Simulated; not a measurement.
Input (PBE0/def2-TZVP):

Input:
```yaml
crystal:
  periodic: [false, false, false]
  atoms:
    - {symbol: Tc, position_ang: [0.00000000, 0.00000000, 0.00000000]}
basis:
  gaussian:
    orbitals: def2-TZVP
hamiltonian:
  xc: {name: PBE0}
magnetization: {spin_polarized: true, initial_magnetization: 5}
scf: {lower_state_search: full}
```

End of the output:

```
380 factors; their error is unknown
mean field: 0.11 GiB planned
mean field evaluation 1: about -2194.1332 eV, gradient 2.0e1 eV
mean field evaluation 2: about -2190.5089 eV, gradient 3.5e1 eV
mean field evaluation 4: about -2195.7317 eV, gradient 3.3e-1 eV
mean field evaluation 8: about -2195.7421 eV, gradient 1.0e-1 eV
mean field evaluation 16: about -2195.8473 eV, gradient 3.0e-1 eV
mean field evaluation 32: about -2195.8479 eV, gradient 5.9e-3 eV
mean field evaluation 64: about -2187.5922 eV, gradient 1.2e1 eV
mean field evaluation 96: about -2195.7452 eV, gradient 3.2e0 eV
mean field evaluation 128: about -2195.7379 eV, gradient 2.0e-1 eV
mean field evaluation 160: about -2195.7375 eV, gradient 2.9e-2 eV
mean field -2195.84795791 eV, -80.6959240540 hartree, gradient 1.5e-6 eV, S^2 8.762150; 10 other end points of the search recorded, 0 dependent functions left out
reference -2195.84797647 eV, -80.6959247359 hartree; 10, 5 occupied and 30, 35 virtual orbitals, 380 factors
Total energy: -2195.84797647 eV, -80.6959247359 hartree
```
